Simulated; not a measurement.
AlFH₂Se, SMILES `[F][AlH][SeH]`. Charge 0, multiplicity 1.

```xyz
5

F    -1.391   -1.616   -0.462
Al   -0.435   -0.276   -0.399
Se    0.873   -0.062    1.484
H    -0.462    0.752   -1.584
H     1.415    1.201    0.961
```

Question: List the harmonic frequencies (cm⁻¹, unscaled) at PBE0-D4/def2-TZVP. (Best estimate.)

Answer: The calculation gave: 159, 251, 389, 459, 578, 652, 848, 1983, 2438.

Question: Is this a minimum?

Answer: Yes, all 9 modes are real.

Question: Give the ideal-gas thermochemistry at 298.15 K and 1 bar (rigid rotor, harmonic oscillator; point group Cs, symmetry number 1).

Answer: Zero-point energy 46.4 kJ/mol; H(298) − E = 61.7 kJ/mol; entropy 306.0 J/(mol·K), of which translation 169.3, rotation 107.1, vibration 29.7; G(298) − E = -29.5 kJ/mol.

Question: Rotational constants (cm⁻¹)?

Answer: 0.7236, 0.07486, 0.06784.

Wall times of runs on this molecule (5 atoms): PBE0-D4/def2-TZVP relaxation, 12 s; PBE0-D4/def2-TZVP vibrational analysis, 35 s. They ran on 2 threads of AMD EPYC 7R13. The hosts were shared, and the program was a development build.
